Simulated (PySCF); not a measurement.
## Basis-set dependence of population analyses: `C#CC[S][AlH2]`

Compound: C3H5AlS.
Cartesian coordinates in Å at the PBE0-D3(BJ)/def2-SVP level; atoms count from 1:
```
atom  x, y, z in Å
C1    -0.613    1.345    0.445
C2    -0.890    0.168    0.273
C3    -0.989   -1.252   -0.007
S4     0.668   -1.745   -0.654
Al5    1.457    0.371   -0.309
H6    -0.508    2.401    0.629
H7    -1.770   -1.447   -0.757
H8    -1.233   -1.814    0.908
H9     1.635    1.306   -1.582
H10    2.305    0.625    1.012
```

PBE0 throughout (PySCF), one geometry, spherical d and f functions. Isolated species at its PBE0-D3(BJ)/def2-SVP geometry (one conformer only). Atoms taken as equivalent share a column and are averaged. The first 7 of 8 kinds of atom are listed.

Mulliken charges (e):

| basis | functions | C1 | C2 | C3 | S4 | Al5 | H6 | H7/H8 |
| --- | --- | --- | --- | --- | --- | --- | --- | --- |
| pcSseg-0 | 63 | -0.367 | -0.179 | -0.641 | -0.265 | +0.920 | +0.335 | +0.334 |
| 6-31G* | 88 | -0.401 | +0.241 | -0.602 | -0.171 | +0.368 | +0.272 | +0.253 |
| cc-pVDZ | 103 | -0.248 | +0.175 | -0.094 | -0.222 | +0.334 | +0.058 | +0.117 |
| def2-SVP | 103 | -0.374 | +0.130 | +0.021 | -0.318 | +0.553 | +0.097 | +0.119 |
| aug-cc-pVDZ | 168 | +0.862 | -0.313 | +0.064 | -0.066 | +0.059 | -0.657 | -0.065 |
| 6-311+G(2d,p) | 181 | -0.467 | +0.722 | -0.711 | -0.283 | +0.451 | +0.175 | +0.194 |
| def2-TZVP | 197 | -0.206 | +0.007 | -0.126 | -0.275 | +0.317 | +0.209 | +0.160 |
| cc-pVTZ | 228 | -0.145 | +0.040 | -0.134 | -0.240 | +0.297 | +0.175 | +0.135 |
| IGLO-III | 243 | -0.229 | -0.018 | -0.259 | -0.294 | +0.833 | +0.184 | +0.169 |

IAO charges (e):

```
        basis  functions      C1      C2      C3      S4     Al5      H6   H7/H8
     pcSseg-0         63  -0.229  +0.015  -0.357  -0.253  +0.560  +0.234  +0.201
       6-31G*         88  -0.236  +0.019  -0.338  -0.260  +0.624  +0.233  +0.189
      cc-pVDZ        103  -0.244  +0.022  -0.334  -0.257  +0.622  +0.235  +0.188
     def2-SVP        103  -0.238  +0.023  -0.332  -0.254  +0.639  +0.230  +0.185
  aug-cc-pVDZ        168  -0.249  +0.024  -0.334  -0.268  +0.630  +0.238  +0.191
6-311+G(2d,p)        181  -0.251  +0.024  -0.341  -0.265  +0.648  +0.238  +0.191
    def2-TZVP        197  -0.252  +0.024  -0.341  -0.263  +0.653  +0.238  +0.190
      cc-pVTZ        228  -0.252  +0.024  -0.340  -0.265  +0.647  +0.239  +0.191
     IGLO-III        243  -0.253  +0.025  -0.343  -0.260  +0.650  +0.238  +0.191
```

Hirshfeld charges (e):

| basis | functions | C1 | C2 | C3 | S4 | Al5 | H6 | H7/H8 |
| --- | --- | --- | --- | --- | --- | --- | --- | --- |
| pcSseg-0 | 63 | -0.048 | +0.021 | -0.034 | -0.175 | +0.345 | +0.122 | +0.062 |
| 6-31G* | 88 | -0.047 | +0.032 | -0.024 | -0.198 | +0.310 | +0.131 | +0.069 |
| cc-pVDZ | 103 | -0.052 | +0.026 | -0.041 | -0.166 | +0.334 | +0.125 | +0.066 |
| def2-SVP | 103 | -0.049 | +0.029 | -0.044 | -0.156 | +0.332 | +0.123 | +0.065 |
| aug-cc-pVDZ | 168 | -0.060 | +0.014 | -0.063 | -0.155 | +0.359 | +0.125 | +0.069 |
| 6-311+G(2d,p) | 181 | -0.059 | +0.013 | -0.059 | -0.158 | +0.358 | +0.125 | +0.069 |
| def2-TZVP | 197 | -0.056 | +0.020 | -0.057 | -0.158 | +0.345 | +0.125 | +0.069 |
| cc-pVTZ | 228 | -0.055 | +0.023 | -0.056 | -0.161 | +0.343 | +0.125 | +0.069 |
| IGLO-III | 243 | -0.059 | +0.016 | -0.063 | -0.140 | +0.344 | +0.124 | +0.067 |

**Question.** Which scheme is steadiest as the basis changes?

**Answer.** Largest range over the bases for any column: Hirshfeld 0.06 e, IAO 0.09 e, Mulliken 1.33 e. Hirshfeld charges move least and Mulliken charges most, counted in e.

**Question.** How much do the charges still move between the two largest bases, cc-pVTZ and IGLO-III?

**Answer.** At most, over all atoms: Mulliken 0.536 e, IAO 0.005 e, Hirshfeld 0.021 e.

**Question.** What do the same runs give for the total energy, the frontier levels and the dipole moment?

**Answer.** 
| basis | energy (Eh) | HOMO (eV) | LUMO (eV) | μ (D) |
| --- | --- | --- | --- | --- |
| pcSseg-0 | -756.4932 | -6.84 | -1.71 | 3.46 |
| 6-31G* | -757.4574 | -6.56 | -1.22 | 3.56 |
| cc-pVDZ | -757.5012 | -6.58 | -1.27 | 3.35 |
| def2-SVP | -757.2085 | -6.63 | -1.33 | 3.31 |
| aug-cc-pVDZ | -757.5106 | -6.69 | -1.43 | 3.34 |
| 6-311+G(2d,p) | -757.5457 | -6.70 | -1.43 | 3.32 |
| def2-TZVP | -757.5592 | -6.70 | -1.36 | 3.31 |
| cc-pVTZ | -757.5636 | -6.69 | -1.34 | 3.33 |
| IGLO-III | -757.5570 | -6.65 | -1.34 | 3.22 |

The dipole is fixed by the density alone, so its range of 0.34 D shows that the density itself changes with the basis, not only its division among atoms.

Run times: 9 timed runs behind this (inputs of 10 atoms) needed 5.1 to 28 s of wall time each (median 18 s), on one thread of Arm Neoverse V1. For example: PBE0/pcSseg-0 NMR shielding, 5.1 s; PBE0/def2-SVP NMR shielding, 7.8 s; PBE0/cc-pVDZ NMR shielding, 9.1 s; PBE0/6-311+G(2d,p) NMR shielding, 18 s; PBE0/def2-TZVP NMR shielding, 22 s; PBE0/cc-pVTZ NMR shielding, 28 s. This isn't a like-for-like benchmark. The hosts were shared with other jobs, which can slow a run.
